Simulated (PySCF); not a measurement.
Species: C8H11 (doublet state).
Z-matrix (Å and degrees, GFN2-xTB geometry), rows numbered from 1:
```
C 
C   1  1.4754
C   2  1.5025  1  114.62
C   3  1.3196  2  125.17  1    22.69
C   2  1.5234  1  102.76  3  -121.48
C   5  1.3243  2  112.06  1  -103.94
C   6  1.4981  5  112.31  2    -1.78
C   7  1.5370  6  103.54  5   -10.87
H   1  1.0729  2  119.77  3  -155.51
H   1  1.0732  2  119.86  3    41.63
H   3  1.0830  2  114.33  1  -158.71
H   4  1.0771  3  121.67  2    -0.64
H   4  1.0770  3  121.78  2   178.91
H   5  1.0755  2  120.58  1    72.52
H   6  1.0772  5  125.98  2   177.09
H   7  1.0912  6  112.19  5  -132.15
H   7  1.0940  6  109.81  5   108.47
H   8  1.0909  2  108.98  1  -151.29
H   8  1.0882  2  111.04  1   -32.34
```

The hyperfine couplings belong to this conformer and change with its torsions.

Identity: `[CH2][C@]1(C=C)C=CCC1` [radical].

Method: PySCF 2.14.0, UKS B3LYP, pcH-1 on C H, non-relativistic, mean-field spin-orbit, GIAO. The structure is a single GFN2-xTB conformer in the gas phase; no vibrational or solvent corrections. The geometry wasn't refined by DFT: couplings that depend on bond lengths, twists or pyramidal angles can differ widely from those at the functional's own minimum. Stability of the SCF solution: not tested.

Q: Predict the first-order ENDOR lines of H9/H10, H17, H16, H19, H11, H15 and H18 under fast tumbling at B = 1210.6 mT (Q band).

A: ν± = |νn ± a/2|, one line for each electron-spin manifold; νn = |g_N| × 7.62259 MHz/T × B.

| nuclei | isotope | g_N | νn (MHz) | a_iso (MHz) | lower line (MHz) | upper line (MHz) |
| --- | --- | --- | --- | --- | --- | --- |
| H9/H10 | 1H | 5.5857 | 51.54 | -57.51 | 22.79 | 80.30 |
| H17 | 1H | 5.5857 | 51.54 | 8.73 | 47.18 | 55.91 |
| H16 | 1H | 5.5857 | 51.54 | 4.19 | 49.45 | 53.64 |
| H19 | 1H | 5.5857 | 51.54 | -1.79 | 50.65 | 52.44 |
| H11 | 1H | 5.5857 | 51.54 | -1.52 | 50.79 | 52.30 |
| H15 | 1H | 5.5857 | 51.54 | -1.35 | 50.87 | 52.22 |
| H18 | 1H | 5.5857 | 51.54 | -1.09 | 51.00 | 52.09 |

Q: Which pairs are centred on the nuclear Larmor frequency, and which on half the coupling?

A: Centred on νn, since |a| < 2νn: H9/H10, H17, H16, H19, H11, H15 and H18. No pair has |a| > 2νn.

Nuclei that the bonding pattern makes equivalent are averaged, as if the motion that swaps them (rotation, inversion, ring flip) were fast.

Largest spin populations (Mulliken): C1 (+1.04), C6 (+0.12) and C2 (-0.07). C1 is the only atom above +0.15. The angles at C1 add up to 357.8°, so it is nearly planar; its axial dipolar tensor and the negative couplings of its protons fit spin in a p orbital normal to that plane.

Hardware: one thread, Arm Neoverse V1 (aarch64), no GPU, on a shared host. Cost: 1.8 min (grids of density and orbitals included), 0.96 GiB resident at most.
